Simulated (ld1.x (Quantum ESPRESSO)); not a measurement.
## Pseudopotential generation for C: PAW, PBE, scalar-relativistic.

```
Element                 : carbon
Generator               : ld1.x (Quantum ESPRESSO) 7.5
Type                    : PAW
Functional              : PBE
Relativity              : scalar-relativistic
Frozen core             : [He]
Valence charge          : 4
Reference configuration : 2s2 2p1.5 (charge +0.5)
Partial waves           : 2s (bound): rcut 1.25, rcutus 1.35 bohr; 2s channel at 1.6 Ry: rcut 1.25, rcutus 1.35 bohr; 2p (bound): rcut 1.50, rcutus 1.90 bohr; 2p channel at 1.2 Ry: rcut 1.50, rcutus 1.90 bohr; 3d channel at -0.1 Ry: rcut 1.30, rcutus 1.55 bohr
Local potential         : all-electron potential smoothed inside 1.85 bohr (lloc = -1)
Core correction         : a·sin(br)/r model core inside 0.65 bohr
Augmentation charge     : BG, radius 1.15 bohr
```

All-electron outer shells of the reference configuration (PBE, scalar-relativistic, ld1.x):

| shell | level (eV) | outermost node (bohr) | outermost maximum (bohr) |
| --- | --- | --- | --- |
| 2s | -19.38 | 0.38 | 1.20 |
| 2p | -10.72 | – | 1.16 |

(1) Estimate the cutoffs (Ry, on a coarse ladder) from which the occupation-weighted sum of valence levels, in a spherical-Bessel basis at the reference potential, stays within 10 and 1 mRy of its value at 400 Ry.

(2) Does the potential have ghost states?

(3) Is the overlap operator S = 1 + Σ q|β⟩⟨β| positive definite (Bessel basis up to 400 Ry)?

(4) Which valence shell sets the plane-wave cutoff?

## Answers

(1) 15 Ry and 25 Ry.

(2) No extra level below or beside the all-electron valence levels (s, p, d, f tested).

(3) Yes: its lowest eigenvalue is 0.53 (s channel).

(4) 2p: its level needs 21 Ry to come within 1 mRy, against 12 Ry for 2s.

Its largest configuration-test error is +1.0 meV (2s2 2p2). Test run stopped at test 2 of 7 (negative rho).

The calculation behind this took 1.2 s of wall time on one thread (processor not recorded).
